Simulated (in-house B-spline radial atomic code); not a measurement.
## Pu³⁺: [Ne] 3s2 (3p1/2)1 (3p3/2)4 (3d3/2)4 (3d5/2)5 4s2 4p6 4d10 4f14 5s2 5p6 5d10 5f6 6s2 6p6 7s1 (with a hole in an inner shell)

Computed with a radial B-spline atomic code at the basis-set limit: Dirac-Hartree-Fock, average of the jj configuration, Fermi nucleus of rms radius 5.8948 fm.

Effective charges: Z_r = [3n² - l(l+1)]/(2<r>) from the radius, Z_e = n√(-2ε) from the energy, and Slater's rules. Values are occupation-weighted means over j. An effective charge above Z reflects the relativistic contraction of the inner shells.

| shell | electrons | ε (eV) | <r> (bohr) | Z_r | Z_e | Slater |
| --- | --- | --- | --- | --- | --- | --- |
| 1s | 2 | -123020 | 0.01322 | 113.42 | 95.09 | 93.70 |
| 2s | 2 | -23573 | 0.05461 | 109.87 | 83.25 | 89.85 |
| 2p | 6 | -19888 | 0.05111 | 97.83 | 76.46 | 89.85 |
| 3s | 2 | -6187 | 0.1416 | 95.34 | 63.97 | 83.10 |
| 3p | 5 | -5011.2 | 0.1477 | 84.64 | 57.57 | 83.10 |
| 3d | 9 | -4116.9 | 0.1336 | 78.61 | 52.18 | 74.20 |
| 4s | 2 | -1699.8 | 0.3048 | 78.74 | 44.71 | 67.95 |
| 4p | 6 | -1341.6 | 0.3253 | 70.70 | 39.72 | 67.95 |
| 4d | 10 | -943.24 | 0.3368 | 62.36 | 33.31 | 56.85 |
| 4f | 14 | -549.52 | 0.3269 | 55.06 | 25.42 | 45.45 |
| 5s | 2 | -427.3 | 0.6291 | 59.61 | 28.02 | 38.35 |
| 5p | 6 | -308.9 | 0.6987 | 52.24 | 23.82 | 38.35 |
| 5d | 10 | -169.09 | 0.8107 | 42.56 | 17.63 | 24.85 |
| 6s | 2 | -94.094 | 1.371 | 39.38 | 15.78 | 13.15 |
| 6p | 6 | -60.8 | 1.63 | 32.52 | 12.68 | 13.15 |
| 5f | 6 | -46.38 | 1.121 | 28.09 | 9.23 | 16.25 |
| 7s | 1 | -27.099 | 3.156 | 23.29 | 9.88 | 5.20 |

The least bound orbital is 7s1/2 at -27.1 eV, and it is also the most diffuse (<r> = 3.156 bohr). The part-filled 3p shell lies below the filled 6p shell in orbital energy.

For the 1s electron the small component carries 13.4 % of the norm, the zero-frequency Breit interaction raises the level by 545 eV, self-energy by 382.3 eV, and vacuum polarisation lowers it by 98.33 eV.

Cost: the run behind this took 1.9 s (wall time) on one thread (processor not recorded).
